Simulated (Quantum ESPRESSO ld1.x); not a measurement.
Values are calculated unless marked as measured or tabulated.
Q: Isoelectronic series with 20 electrons, all held in the configuration [Ar] 3d2, which need not be the ground one along the series. Level of theory: scalar-relativistic Kohn-Sham, LDA (Slater exchange, Perdew-Wang correlation), spin-polarised, spherical densities, point nucleus; open shells are filled with parallel spins first (ld1.x of Quantum ESPRESSO 7.5). Total energies (hartree) and mean radii <r> (bohr):

ion    E (hartree)   3d up  3p down
Eu43+    -9279.089  0.2026   0.2289
Er48+   -11006.657  0.1842   0.2081
Ta53+   -12908.935  0.1687   0.1905
Pt58+   -14996.283  0.1556   0.1754
Bi63+   -17281.201  0.1443   0.1623
Ra68+   -19778.956  0.1344   0.1509
Cf78+   -25493.969  0.1181   0.1317
Lr83+   -28766.748  0.1113   0.1236

Estimate the row of Np73+.

A: E (hartree) -22508.518; 3d up 0.1258; 3p down 0.1407.

Cost: 9 timed runs behind this took 0.66 to 0.81 s of wall time each (median 0.68 s), on one thread (processor not recorded).
